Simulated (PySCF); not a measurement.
# Fractional electron number in At+ (astatine, charge +1)

The 6p beta orbital of [Xe] 4f14 5d10 6s2 6p4 is emptied in steps (occupation f), with all orbitals relaxed, ending at [Xe] 4f14 5d10 6s2 6p3. Computed with PySCF 2.14 in def2-TZVP with the def2 core potential (60 electrons) (6s5p3d2f, 50 functions), with a scalar-relativistic core potential. The exact energy is a straight line in f; departures are measured from the line between the end points of the same method.

```
   f  UHF (eV)  LDA (eV)  PBE (eV)  PBE0 (eV)  r2SCAN (eV)  LC-wPBE (eV)  BHandHLYP (eV)  wB97X (eV)  MN15 (eV)  CAM-B3LYP (eV)
   1     0.000     0.000     0.000      0.000        0.000         0.000           0.000       0.000      0.000           0.000
0.75     0.117    -0.775    -0.747     -0.534       -0.682        -0.036          -0.353      -0.166     -0.424          -0.320
 0.5     0.151    -1.036    -0.997     -0.711       -0.891        -0.045          -0.476      -0.239     -0.567          -0.431
0.25     0.111    -0.778    -0.748     -0.532       -0.646        -0.030          -0.363      -0.193     -0.421          -0.328
   0     0.000     0.000     0.000      0.000        0.000         0.000           0.000       0.000      0.000           0.000
```

For BHandHLYP, how does the orbital energy at f = 1 compare with the removal energy?

−ε = 15.895 eV against a total-energy difference of 17.762 eV. By Janak's theorem ε = ∂E/∂f, so the gap between them reflects the curvature. Along the path −ε is 16.806 (f = 0.75), 17.738 (f = 0.5), 18.704 (f = 0.25) eV.

```csv
method,E(f=0) − E(f=1) (eV),−ε at f=1 (eV),−ε at f=0.5 (eV)
UHF,16.647,17.287,16.631
LDA,18.065,13.944,18.058
PBE,17.726,13.745,17.724
PBE0,17.729,14.877,17.735
r2SCAN,17.675,13.993,17.765
LC-wPBE,17.788,17.586,17.803
BHandHLYP,17.762,15.895,17.738
wB97X,18.015,17.188,17.939
MN15,17.742,15.487,17.744
CAM-B3LYP,17.949,16.255,17.929
```

Reference removal energy between the ground levels: 17.88 ± 0.02 eV (semi-empirical (NIST evaluation); NIST Atomic Spectra Database, ionization energies). The calculation has no spin-orbit coupling. UHF lacks correlation.

Time and hardware: 10 timed runs behind this took 0.3 to 9.5 s of wall time each (median 4.5 s), on one thread of Arm Neoverse V2. The hosts were shared with other jobs.
